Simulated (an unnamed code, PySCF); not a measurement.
C$_{4}$H$_{12}$N (SMILES CC(C)(C)[NH3+]), charge +1, singlet, at a GFN2-xTB geometry. Base run: PBE/6-31G* in PySCF.

The PySCF input:
```python
from pyscf import gto, scf, dft

mol = gto.Mole()
mol.atom = '''
    C    -0.18458393   -0.87652661   -1.25753538
    C    -0.06527382    0.02123699   -0.03737888
    C     0.10309222    1.48220368   -0.41977327
    C    -1.21479220   -0.18392805    0.93499505
    N     1.21175302   -0.39424669    0.69390721
    H    -1.08094681   -0.61995888   -1.81396042
    H    -0.26387560   -1.92372299   -0.97542429
    H     0.66262338   -0.75239921   -1.92785339
    H     0.22831410    2.11186611    0.45791619
    H    -0.78249993    1.82708334   -0.94483212
    H     0.95257102    1.62495553   -1.08347635
    H    -2.14972653    0.09857088    0.46065934
    H    -1.30221835   -1.22565570    1.23441828
    H    -1.09997629    0.43257866    1.82338172
    H     1.15273348   -1.38009971    0.97759675
    H     2.02659192   -0.27532658    0.07928145
    H     1.34348483    0.18391938    1.53309727
'''
mol.basis = '6-31g*'
mol.charge = 1
mol.verbose = 4
mol.build()

mf = dft.RKS(mol)
mf.xc = 'pbe'
mf.kernel()
```

The same geometry, method and basis name were run in the unnamed code and PySCF, at each program's defaults and at the settings that a row names. The base is PySCF at its defaults. Differences at the defaults can come from grids, fitting, cores and function types together.

```
code and settings                                                               ΔE vs base (mEh)  basis functions      E (Eh)  SCF cycles
------------------------------------------------------------------------------  ----------------  ---------------  ----------  ----------
PySCF, defaults (exact integrals, its default grid, spherical functions)                   0.000               94  -213.86403           9
unnamed code, defaults (factorised integrals, its default grid, Cartesian functions)            -4.470               99  -213.86850           -
PySCF, density fitting with def2-universal-jkfit                                               …               94           …           9
PySCF, fine grid                                                                           0.022               94  -213.86401           9
unnamed code, high accuracy, Cartesian functions as the basis file defines them                 -4.467               99  -213.86850           -
```

Problem. Fill in the missing entries.

Solution. 
- PySCF, density fitting with def2-universal-jkfit, ΔE vs base (mEh): -0.137
- PySCF, density fitting with def2-universal-jkfit, E (Eh): -213.86417
